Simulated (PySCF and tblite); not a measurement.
The numbers below are computed, except where a source is named.
5 regioisomers of C8H5BrO:

```tsv
isomer	SMILES
A	[Br:1][c:2]1[cH:3][cH:4][cH:5][c:6]2[o:7][cH:8][cH:9][c:10]12
B	[Br:1][c:2]1[cH:3][cH:4][c:5]2[cH:6][cH:7][o:8][c:9]2[cH:10]1
C	[Br:1][c:2]1[cH:3][cH:4][cH:5][c:6]2[cH:7][cH:8][o:9][c:10]12
D	[Br:1][c:2]1[cH:3][cH:4][c:5]2[o:6][cH:7][cH:8][c:9]2[cH:10]1
E	[Br:1][c:2]1[cH:3][c:4]2[cH:5][cH:6][cH:7][cH:8][c:9]2[o:10]1
```

Each isomer is a Boltzmann average at 298.15 K over at most 2 conformers: GFN2-xTB geometries, energies PBE0/pcSseg-1 (D3(BJ) added where defined), GFN2-xTB thermal terms. Programs: PySCF with density fitting and tblite.

Equilibrium rotational constants and dipole components of each isomer's leading conformer, in random order:

| set | A (MHz) | B (MHz) | C (MHz) | abs μa | abs μb | abs μc (D) |
| --- | --- | --- | --- | --- | --- | --- |
| P | 3936 | 454 | 407 | 1.03 | 0.79 | 0.00 |
| Q | 1758 | 738 | 520 | 2.30 | 0.33 | 0.00 |
| R | 3289 | 475 | 415 | 2.35 | 0.87 | 0.00 |
| S | 1815 | 699 | 505 | 1.11 | 0.09 | 0.00 |
| T | 3428 | 465 | 410 | 2.02 | 0.51 | 0.00 |

**Question.** Match sets and isomers.

**Answer.** P is E (Cs), Q is C (Cs), R is B (Cs), S is A (Cs), T is D (Cs).

The whole study took 6.8 min on 1 thread of Intel Xeon @ 2.80GHz, on a host shared with other jobs (rough), peak memory 1.1 GiB, launched as `OMP_NUM_THREADS=1 python ens_run.py task.json out`.
